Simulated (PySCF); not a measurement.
NMR data simulated for an unnamed compound:

1H NMR (400 MHz, computed): δ 7.82 (m, 1H), 7.30 (m, 1H), 6.79 (d, 1H), 5.19 (t, 1H), 4.69 (d, 2H).

13C{1H} NMR (computed): δ 168.2 (C), 157.1 (CH), 150.7 (CH), 147.5 (CH), 131.2 (C), 124.1 (C), 99.3 (CH).

[PySCF 2.14: PBE0/pcSseg-1 with gauge-including orbitals; structure optimised with GFN2-xTB; no relativistic terms; no solvent; single conformer; one averaged value for each set of equivalent atoms]

Referencing at the same level of theory: 1H (31.72 ppm) and 13C (186.93 ppm) against TMS.

Problem. Which of these does the molecule contain: a nitrile, a C≡C triple bond, a non-aromatic C=C double bond, a methoxy group, a Si–H bond, a vinyl group CH=CH2?

Solution. 
- A nitrile: yes (δC 124.1).
- A C≡C triple bond: no.
- A non-aromatic C=C double bond: yes.
- A methoxy group: no.
- A Si–H bond: yes (δH 4.69 (d)).
- A vinyl group CH=CH2: no.

The data belong to `C1(=C\F)/C(=C\[SiH2]C#N)C=C1`, C₇H₆FNSi; they needn't prove each group on their own.

Carbon signals by region: 1 in the far downfield region (above 160 ppm), 5 in the sp2 and nitrile region (100–160 ppm), 1 at 50–100 ppm. Above 160 ppm: 168.2, fully substituted alkene carbon.

Splittings by 19F in the carbon and heteronuclear signals aren't shown, as no couplings were computed. Shifts are as computed. Against solution values, carbons near 30 ppm lie about +3 ppm off and those near 130 ppm about +5 ppm. Of 1309 compounds with measured shifts, 239 miss one by over three times the rms of a fit or turn the order of signals round; such compounds aren't used in these exercises. No couplings were computed; multiplicities are counted from neighbouring protons, with m where these are inequivalent, close in shift, in a saturated or five-membered ring or joined by F or P, and br s for small geminal =CH2 splittings.

The PBE0/pcSseg-1 NMR shielding run behind this (16 atoms in its input) took 86 s of wall time on one thread of Arm Neoverse N1, with a peak memory of 0.93 GiB. The host was shared, so the time is rough.
